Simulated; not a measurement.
Ionisation ladder of radium, from Ra41+ to Ra47+. Each ion is in the ground configuration listed by NIST, and IE = E(next ion) - E(this ion). Calculated with a radial shooting solver on a logarithmic mesh with Libxc functionals: scalar-relativistic Kohn-Sham, r2SCAN, spin-polarised, spherical densities, finite nucleus; open shells are filled with parallel spins first (spin-orbit coupling, left out, can overturn this in heavy ions); meta-GGA in the generalised Kohn-Sham scheme; Fermi nuclear charge, rms radius 5.7211 fm.

| species | configuration | IE, Delta-SCF (eV) | <r> HOMO (bohr) | IE, NIST (eV) | kind | error (eV) |
|---|---|---|---|---|---|---|
| Ra41+ | [Kr] 4d10 4f1 | 1864.6 | 0.320 | 1880 | theory | -15.4 |
| Ra42+ | [Kr] 4d10 | 2229.5 | 0.341 | 2208 | theory | +21.5 |
| Ra43+ | [Kr] 4d9 | 2294.2 | 0.339 | 2271 | theory | +23.2 |
| Ra44+ | [Kr] 4d8 | 2359.0 | 0.337 | 2338 | theory | +21.0 |
| Ra45+ | [Kr] 4d7 | 2424.1 | 0.335 | 2409 | theory | +15.1 |
| Ra46+ | [Kr] 4d6 | 2489.2 | 0.333 | 2477 | theory | +12.2 |
| Ra47+ | [Kr] 4d5 | 2578.8 | 0.330 | 2544 | theory | +34.8 |

Reference values: NIST Atomic Spectra Database (exp. = measured, semi-emp. = semi-empirical, theory = theoretical value adopted there). The ionisation energy per charge of the ion left behind rises most, in proportion, at Ra42+ ([Kr] 4d10), from 44.395 to 51.849 eV. Open shells are spherical and high-spin; term and fine-structure splittings are not resolved. Spin-orbit splitting is averaged out at the scalar-relativistic level.

Run times: 8 timed runs behind this took 0.21 to 5.4 s of wall time each (median 0.21 s), on one thread (processor not recorded).
